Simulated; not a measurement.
Values are calculated unless marked as measured or tabulated.
All-electron atom: B III in [He] 2s1 (the NIST ground configuration).

Level of theory: Dirac Kohn-Sham, exchange-only LDA, spin-unpolarised, spherical densities, finite nucleus; Fermi nuclear charge, rms radius 2.406 fm (a radial shooting solver on a logarithmic mesh with Libxc functionals).

Energy parts (eV):
part                 energy
total              -623.421
kinetic             623.814
electron-nucleus  -1377.446
Hartree             204.202
exchange            -73.990

Orbitals (lengths in bohr, moments of r in powers of bohr):
orbital	occ.	eigenvalue (eV)	<r^2>	small-component weight
1s1/2	2	-206.9046	0.1487	2.85e-04
2s1/2	1	-30.0739	3.236	3.99e-05

The highest occupied level is 2s1/2 at -30.074 eV. The density falls to 0.001 e/bohr^3 at r = 2.90 bohr. For comparison, the ionisation energy in NIST's Atomic Spectra Database is 37.931 eV (measured). In exact Kohn-Sham theory the highest level is minus the ionisation energy, but local and semilocal functionals leave it too shallow, through self-interaction and a potential that decays too fast; potentials with the right tail come closer.

Beside tabulated values, note that spin-unpolarised runs miss the spin-polarisation part of the exchange energy of open shells.

The calculation behind this needed 0.03 s of wall time on one thread of Arm Neoverse N1. The host was shared with other jobs.
